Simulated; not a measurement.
A set of 12 reactions (group exchange), with CCSD(T)/CBS values in kJ/mol:

```tsv
reaction	ΔE
`C=C(Cl)[SeH]` + `[F][AlH][F]` → `[F][Al]([F])[SeH]` + `C=CCl`	-160.3
`[SiH3][NH][GaH][SiH3]` + `OC1CC1` → `OC1([SiH3])CC1` + `[NH2][GaH][SiH3]`	61.7
`[SiH3]S[SiH2]S` + `[F][SnH2][F]` → `[F][SnH]([F])[SiH3]` + `S[SiH2]S`	28.3
`[SiH3]OCCCl` + `[OH][GeH2][F]` → `[OH][GeH]([F])[CH2]Cl` + `CO[SiH3]`	-10.4
`C[CH](O)[SnH3]` + `CC([SiH3])CO` → `C[CH]([SiH3])[SnH3]` + `CC(O)CO`	-46.3
`O[Si]([SiH3])(S)Cl` + `CC[SiH2]F` → `CC[SiH](F)[SiH3]` + `O[SiH](S)Cl`	6.4
`[CH3][SnH2][AlH2]` + `CCCC` → `CC[CH](C)[AlH2]` + `[CH3][SnH3]`	67.7
`CC(C)(C)OC(C)(C)C` + `Cl[SiH]1CN1` → `C[Si]1(Cl)CN1` + `CC(C)OC(C)(C)C`	-59.3
`CB/C(F)=C\O` + `CB(C)[SiH3]` → `CBB(C)[SiH3]` + `C/C(F)=C\O`	71.7
`C#CC[TeH]` + `BCl` → `ClB[TeH]` + `C#CC`	-104.0
`[SiH3]S[SiH2]S` + CH₃NH₂ → `NC[SiH2]S[SiH3]` + H₂S	68.4
`[CH3][Al]([Cl])[Br]` + `C[BH][AlH2]` → `[AlH2][BH][Al]([Cl])[Br]` + `CC`	49.8
```

Isolated molecules relaxed with PBE0-D4/def2-TZVP; ΔE leaves out vibrations. CCSD(T)/CBS is the MP2 limit (def2-TZVPP, def2-QZVPP) plus CCSD(T) − MP2 in def2-TZVPP, frozen cores. This one scheme is used for every species. Double bonds are as drawn, so ΔE can hold a change between cis and trans. DFT in def2-TZVPP. B3LYP here is the variant with VWN-RPA as its local correlation; programs differ in this. Elements past krypton have def2 core potentials. For Br, Ga, Ge, Se, Sn, Te outer-core shells are correlated without core-valence functions, which leaves a few kJ/mol of doubt a bond. Scalar relativity is left out up to krypton. One conformer a species, not always the lowest.

Task: Give the mean, mean absolute and largest difference (level minus CCSD(T)/CBS, kJ/mol) for: r2SCAN-D4, PBE0-D4, ωB97M-V, PBE, r2SCAN, PBE0, B3LYP, MP2/def2-TZVPP, CCSD/def2-TZVPP, HF/def2-QZVPP, MP2/def2-QZVPP, HF/CBS(def2), MP2/CBS(def2), CCSD/CBS(def2). (Best estimate.)

Result: the program gave:
```tsv
level	mean	mean absolute	largest
r2SCAN-D4	-1.3	2.8	-9.1
PBE0-D4	-1.5	2.4	-7.2
ωB97M-V	0.4	3.3	-10.6
PBE	-2.5	5.3	-11.7
r2SCAN	-1.4	3.1	-9.6
PBE0	-1.9	4.0	-10.0
B3LYP	-0.4	3.9	-12.1
MP2/def2-TZVPP	2.0	3.4	8.3
CCSD/def2-TZVPP	-0.1	1.7	5.0
HF/def2-QZVPP	1.6	7.6	18.3
MP2/def2-QZVPP	2.1	3.2	7.3
HF/CBS(def2)	1.7	7.6	18.3
MP2/CBS(def2)	2.0	3.0	8.0
CCSD/CBS(def2)	-0.2	1.5	-4.0
```

The largest T1 diagnostic in the set is 0.015, for `[NH2][GaH][SiH3]` (customary mark 0.02).

CCSD(T)/CBS is a level of theory with its own doubt, and the functionals carry their triple-zeta basis error, so these figures describe this set and don't rank the functionals.

Wall-clock times of runs on species here (3 to 27 atoms): PBE0-D4/def2-TZVPP single point (47 runs), 0.25 to 8 s each on 2 to 5 threads, plus one NVIDIA H100 GPU for 4 of the runs; wB97M-V/def2-TZVPP single point (47 runs), 0.7 to 23 s each on 2 to 5 threads, plus one NVIDIA H100 GPU for 4 of the runs; MP2/def2-QZVPP single point (39 runs), 3.5 to 50 s each on 2 to 5 threads, plus one NVIDIA H100 GPU for 5 of the runs; PBE0-D4/def2-TZVP vibrational analysis (32 runs), 2.9 s to 4.4 min each on 2 to 4 threads, plus one NVIDIA H100 GPU for one of the runs. They ran on various AMD EPYC, Arm Neoverse and Intel Xeon processors (where recorded). Some hosts and some GPUs were shared with other jobs. The program was a development build.
